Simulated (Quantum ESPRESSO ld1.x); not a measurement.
Trend from Tl to Pa: ionisation energy by Delta-SCF between NIST ground configurations, and size. Method: non-relativistic Kohn-Sham, revPBE, spin-unpolarised, spherical densities, point nucleus; computed with ld1.x of Quantum ESPRESSO 7.5.

[
 {"species": "Tl", "configuration": "[Hg] 6p1", "configuration of the ion": "[Hg]", "IE (eV)": "5.235", "NIST (eV)": "6.108", "kind": "exp.", "outermost": "6p", "<r> outermost (bohr)": "3.90", "r at 0.001 e/bohr^3 (bohr)": "4.79"},
 {"species": "Pb", "configuration": "[Hg] 6p2", "configuration of the ion": "[Hg] 6p1", "IE (eV)": "6.644", "NIST (eV)": "7.417", "kind": "exp.", "outermost": "6p", "<r> outermost (bohr)": "3.43", "r at 0.001 e/bohr^3 (bohr)": "4.89"},
 {"species": "Bi", "configuration": "[Hg] 6p3", "configuration of the ion": "[Hg] 6p2", "IE (eV)": "7.974", "NIST (eV)": "7.286", "kind": "exp.", "outermost": "6p", "<r> outermost (bohr)": "3.11", "r at 0.001 e/bohr^3 (bohr)": "4.87"},
 {"species": "Po", "configuration": "[Hg] 6p4", "configuration of the ion": "[Hg] 6p3", "IE (eV)": "9.256", "NIST (eV)": "8.418", "kind": "exp.", "outermost": "6p", "<r> outermost (bohr)": "2.88", "r at 0.001 e/bohr^3 (bohr)": "4.81"},
 {"species": "At", "configuration": "[Hg] 6p5", "configuration of the ion": "[Hg] 6p4", "IE (eV)": "10.513", "NIST (eV)": "9.318", "kind": "exp.", "outermost": "6p", "<r> outermost (bohr)": "2.69", "r at 0.001 e/bohr^3 (bohr)": "4.72"},
 {"species": "Rn", "configuration": "[Rn]", "configuration of the ion": "[Hg] 6p5", "IE (eV)": "11.757", "NIST (eV)": "10.749", "kind": "exp.", "outermost": "6p", "<r> outermost (bohr)": "2.53", "r at 0.001 e/bohr^3 (bohr)": "4.63"},
 {"species": "Fr", "configuration": "[Rn] 7s1", "configuration of the ion": "[Rn]", "IE (eV)": "3.517", "NIST (eV)": "4.073", "kind": "exp.", "outermost": "7s", "<r> outermost (bohr)": "6.27", "r at 0.001 e/bohr^3 (bohr)": "4.79"},
 {"species": "Ac", "configuration": "[Rn] 6d1 7s2", "configuration of the ion": "[Rn] 7s2", "IE (eV)": "6.711", "NIST (eV)": "5.380", "kind": "exp.", "outermost": "7s", "<r> outermost (bohr)": "4.89", "r at 0.001 e/bohr^3 (bohr)": "5.72"},
 {"species": "Th", "configuration": "[Rn] 6d2 7s2", "configuration of the ion": "[Rn] 6d1 7s2", "IE (eV)": "7.891", "NIST (eV)": "6.307", "kind": "exp.", "outermost": "7s", "<r> outermost (bohr)": "4.64", "r at 0.001 e/bohr^3 (bohr)": "5.63"},
 {"species": "Pa", "configuration": "[Rn] 5f2 6d1 7s2", "configuration of the ion": "[Rn] 5f2 7s2", "IE (eV)": "6.943", "NIST (eV)": "5.9", "kind": "semi-emp.", "outermost": "7s", "<r> outermost (bohr)": "4.76", "r at 0.001 e/bohr^3 (bohr)": "5.64"}
]

Reference values: NIST Atomic Spectra Database (exp. = measured, semi-emp. = semi-empirical, theory = theoretical value adopted there). Relativity is left out here, which matters for elements this heavy. Spin polarisation and multiplet splitting are left out, so open shells lie too high by an amount that depends on their filling.

Beside tabulated values, note that spin-unpolarised runs miss the spin-polarisation part of the exchange energy of open shells.

Run times: 20 timed runs behind this took 0.63 to 1.5 s of wall time each (median 0.71 s), on one thread (processor not recorded).
